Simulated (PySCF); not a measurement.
C9H8SSe. Atoms are numbered in the order given.

```xyz
19

C     -1.7303    -1.5119    -1.1820
C     -1.8881    -0.1454    -0.5798
C     -3.1288     0.5678    -0.5783
C     -3.0577     1.8063     0.0251
S     -1.4657     2.1348     0.6100
C     -0.8614     0.5835     0.0410
C      0.5320     0.2601     0.2643
C      1.4934     1.0493     0.8916
C      2.8010     0.4905     0.9825
C      2.9378    -0.7666     0.4323
Se     1.3267    -1.3793    -0.2875
H     -2.6878    -1.8651    -1.6101
H     -1.4039    -2.2627    -0.4301
H     -0.9758    -1.5223    -1.9981
H     -4.0511     0.1630    -1.0185
H     -3.8541     2.5479     0.1599
H      1.2471     2.0451     1.2900
H      3.6400     1.0212     1.4560
H      3.8406    -1.3880     0.3851
```
Charge 0, spin multiplicity 1.

Coordinates come from a PBE-D3(BJ)/def2-SVP optimisation. The structure was generated by enumeration, and PubChem lists no compound with its InChIKey, so it may never have been made. The values are those of a single conformer.

Method: PBE/def2-SVP in PySCF.

ESP charges are fitted to the potential on shells at 1.4 to 2.0 van der Waals radii. Atomic charges (e):

```json
[
 {"atom": "C1", "ESP fit": "-0.42", "meta-Löwdin": "-0.30", "Mulliken": "0.03"},
 {"atom": "C2", "ESP fit": "0.38", "meta-Löwdin": "-0.01", "Mulliken": "(withheld)"},
 {"atom": "C3", "ESP fit": "-0.41", "meta-Löwdin": "-0.14", "Mulliken": "0.01"},
 {"atom": "C4", "ESP fit": "-0.14", "meta-Löwdin": "-0.23", "Mulliken": "(withheld)"},
 {"atom": "S5", "ESP fit": "0.01", "meta-Löwdin": "0.24", "Mulliken": "0.10"},
 {"atom": "C6", "ESP fit": "-0.16", "meta-Löwdin": "-0.11", "Mulliken": "(withheld)"},
 {"atom": "C7", "ESP fit": "-0.06", "meta-Löwdin": "-0.12", "Mulliken": "-0.12"},
 {"atom": "C8", "ESP fit": "0.00", "meta-Löwdin": "-0.15", "Mulliken": "-0.04"},
 {"atom": "C9", "ESP fit": "-0.29", "meta-Löwdin": "-0.12", "Mulliken": "0.03"},
 {"atom": "C10", "ESP fit": "-0.19", "meta-Löwdin": "-0.26", "Mulliken": "(withheld)"},
 {"atom": "Se11", "ESP fit": "0.06", "meta-Löwdin": "0.28", "Mulliken": "(withheld)"},
 {"atom": "H12", "ESP fit": "0.13", "meta-Löwdin": "0.11", "Mulliken": "(withheld)"},
 {"atom": "H13", "ESP fit": "0.12", "meta-Löwdin": "0.11", "Mulliken": "(withheld)"},
 {"atom": "H14", "ESP fit": "0.12", "meta-Löwdin": "0.11", "Mulliken": "(withheld)"},
 {"atom": "H15", "ESP fit": "0.20", "meta-Löwdin": "0.11", "Mulliken": "-0.01"},
 {"atom": "H16", "ESP fit": "0.18", "meta-Löwdin": "0.13", "Mulliken": "0.04"},
 {"atom": "H17", "ESP fit": "0.12", "meta-Löwdin": "0.11", "Mulliken": "(withheld)"},
 {"atom": "H18", "ESP fit": "0.18", "meta-Löwdin": "0.11", "Mulliken": "0.01"},
 {"atom": "H19", "ESP fit": "0.19", "meta-Löwdin": "0.12", "Mulliken": "(withheld)"}
]
```

Task: What belongs in the gaps? (An estimate is asked for; the answer gives what the named calculation found.)

Result: 
- C2, Mulliken: -0.08
- C4, Mulliken: -0.08
- C6, Mulliken: -0.10
- C10, Mulliken: -0.14
- Se11, Mulliken: 0.17
- H12, Mulliken: 0.02
- H13, Mulliken: 0.06
- H14, Mulliken: 0.06
- H17, Mulliken: 0.01
- H19, Mulliken: 0.04

Computed Mayer and Wiberg (Löwdin basis) orders of the bonds:
| bond | Mayer | Wiberg |
|---|---|---|
| C1–C2 | 1.13 | 1.07 |
| C2–C3 | 1.28 | 1.30 |
| C3–C4 | 1.51 | 1.63 |
| C4–S5 | 1.16 | 1.33 |
| C2–C6 | 1.45 | 1.47 |
| S5–C6 | 1.12 | 1.24 |
| C6–C7 | 1.20 | 1.22 |
| C7–C8 | 1.48 | 1.53 |
| C8–C9 | 1.28 | 1.33 |
| C9–C10 | 1.54 | 1.64 |
| C7–Se11 | 1.09 | 1.21 |
| C10–Se11 | 1.14 | 1.31 |
| C1–H12 | 0.93 | 0.95 |
| C1–H13 | 0.93 | 0.94 |
| C1–H14 | 0.93 | 0.94 |
| C3–H15 | 0.98 | 0.93 |
| C4–H16 | 0.96 | 0.96 |
| C8–H17 | 0.97 | 0.92 |
| C9–H18 | 0.97 | 0.93 |
| C10–H19 | 0.95 | 0.96 |
